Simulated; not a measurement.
Calculated with an electronic-structure code (gas phase, PBE0-D4/def2-TZVP geometries, no zero-point term in ΔE). CBS: MP2 limit from def2 TZ/QZ plus the TZ coupled-cluster correction, frozen cores. DFT in def2-TZVPP. For Ge outer-core shells are correlated without core-valence functions, which leaves a few kJ/mol of doubt a bond. Scalar relativity is left out up to krypton. Each species was taken in one conformer, which may not be the lowest.

`C#CBF` + `C[O][Ge]([CH3])([OH])[Cl]` → `C#CB(C)F` + `[CH3][Ge]([OH])([OH])[Cl]`  (redistribution)

```tsv
species	PBE-D4 energy (Eh)
`C#CBF`	-201.93555
`C[O][Ge]([CH3])([OH])[Cl]`	-2767.52989
`C#CB(C)F`	-241.23148
`[CH3][Ge]([OH])([OH])[Cl]`	-2728.27584
```

Problem. Work out ΔE.

Solution. ΔE = (-241.23148) + (-2728.27584) − (-201.93555) − (-2767.52989) = -0.04188 Eh = -110.0 kJ/mol. CCSD(T)/CBS gives -109.8 kJ/mol.

Largest T1 diagnostic among the species: 0.015.

In def2-TZVPP, CCSD(T) changes the Hartree–Fock value by −6.8 kJ/mol (the triples alone add +0.4 kJ/mol) and MP2 changes it by −11.8 kJ/mol.

Wall-clock times of runs on species here: PBE0-D4/def2-TZVP vibrational analysis (3 runs), 37 s to 3.1 min each. They ran on 2 to 4 threads (processor not recorded). Development build of the program.
